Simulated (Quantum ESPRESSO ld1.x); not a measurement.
At III, 83 electrons, occupied as [Hg] 6p3. Calculated with ld1.x of Quantum ESPRESSO 7.5: scalar-relativistic Kohn-Sham, LDA (Slater exchange, Perdew-Wang correlation), spin-polarised, spherical densities, point nucleus; open shells are filled with parallel spins first.

Normalised radial functions P(r) = r R(r), r in bohr:

r         5d down  6p down
0.00153    0.0000   0.0025
0.002107   0.0001   0.0042
0.002901   0.0003   0.0071
0.003963   0.0006   0.0116
0.005458   0.0014   0.0191
0.007517   0.0031   0.0306
0.01035    0.0072   0.0477
0.01414    0.0157   0.0702
0.01947    0.0340   0.0971
0.02682    0.0697   0.1197
0.03693    0.1332   0.1208
0.05046    0.2265   0.0790
0.06948    0.3361  -0.0184
0.09569    0.3926  -0.1342
0.1318     0.2829  -0.1669
0.18      -0.0436  -0.0333
0.2479    -0.4488   0.1882
0.3414    -0.5438   0.2204
0.4702    -0.0892  -0.0649
0.6423     0.6218  -0.3584
0.8846     1.0628  -0.2596
1.218      0.9512   0.2290
1.678      0.5402   0.6705
2.292      0.2020   0.7358
3.156      0.0439   0.4864
4.346      0.0048   0.1934
5.986      0.0002   0.0409
8.177      0.0000   0.0041
11.26      0.0000   0.0001

5d down: eigenvalue -58.443 eV, 2 radial nodes at r = 0.174, 0.490 bohr, <r> = 1.11 bohr, 90 % of the charge inside 1.65 bohr. 6p down (empty): eigenvalue -22.157 eV, 4 radial nodes at r = 0.0661, 0.189, 0.444, 1.06 bohr, <r> = 2.36 bohr, 90 % of the charge inside 3.43 bohr.

Cost: the run behind this took 1.1 s of wall time on one thread of Intel Xeon at 2.6 GHz. The host was shared, so the time is rough.
